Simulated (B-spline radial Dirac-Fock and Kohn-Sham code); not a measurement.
**Elastic scattering of 600 eV positrons by the Ac atom**

The computed values come from a B-spline atomic structure program: relativistic (Dirac) partial waves in the static field of the Dirac-Fock atom, without polarisation or absorption potentials.

```tsv
θ (°)	dσ/dΩ (a₀²/sr)
5	174
10	36.4
15	11.4
20	5.01
25	2.76
30	1.72
35	1.14
40	0.798
45	0.583
50	0.441
55	0.344
60	0.275
65	0.225
70	0.187
75	0.158
80	0.135
85	0.118
90	0.103
95	0.0919
100	0.0825
105	0.0746
110	0.0681
115	0.0627
120	0.0581
125	0.0542
130	0.0509
135	0.0482
140	0.0459
145	0.0439
150	0.0423
155	0.0410
160	0.0400
165	0.0392
170	0.0387
175	0.0384
```

The total elastic cross section is 19.7 a₀², the first transport cross section 1.60 a₀² and the second, weighted with (3/2) sin²θ, 2.97 a₀². The mean deflection is ⟨1 − cos θ⟩ = 0.0812, and 2.0 % of the collisions scatter beyond 90°.

Phase shifts modulo π (rad) for κ = −1 to −5: 1.561, -0.382, 0.499, 1.136, -1.545.
